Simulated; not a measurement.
`C[SiH2][SiH2][SiH2]F` + `CCS` → `CCS[SiH2]C` + `F[SiH2][SiH3]`  (cleavage of the Si–Si bond)

Gas-phase electronic energies from the program, PBE0-D4/def2-TZVP geometries. CCSD(T)/CBS is the MP2 limit (def2-TZVPP, def2-QZVPP) plus CCSD(T) − MP2 in def2-TZVPP, frozen cores. Functionals use def2-TZVPP. Each species was taken in one conformer, which may not be the lowest.

| level | ΔE (kJ/mol) | difference from CCSD(T)/CBS |
| --- | --- | --- |
| PBE0-D4 | -42.4 | 8.8 |
| ωB97M-V | -52.6 | -1.4 |
| B2PLYP | -51.6 | -0.4 |
| HF/def2-TZVPP | -57.9 | -6.7 |
| MP2/def2-TZVPP | -57.4 | -6.2 |
| CCSD/def2-TZVPP | -49.0 | 2.2 |
| CCSD(T)/def2-TZVPP | -48.8 | 2.4 |
| MP2/def2-QZVPP | -59.1 | -7.9 |
| SCS-MP2/def2-QZVPP | -58.4 | -7.2 |
| CCSD/CBS(def2) | -51.5 | -0.3 |
| CCSD(T)/CBS | -51.2 | 0 |

Largest T1 diagnostic among the species: 0.012.

From PBE to PBE0 (25 % exact exchange), in def2-TZVPP and without D4, ΔE moves by −3.5 kJ/mol.

CCSD(T)/CBS has its own doubt, a few kJ/mol and more with outer-core shells, so smaller differences from it don't rank the levels.

Wall times of runs on species here: PBE0-D4/def2-TZVP vibrational analysis (2 runs), 40 to 50 s each. They ran on 2 to 4 threads of Intel Xeon Platinum 8259CL (where recorded). Some shared hosts; development build.
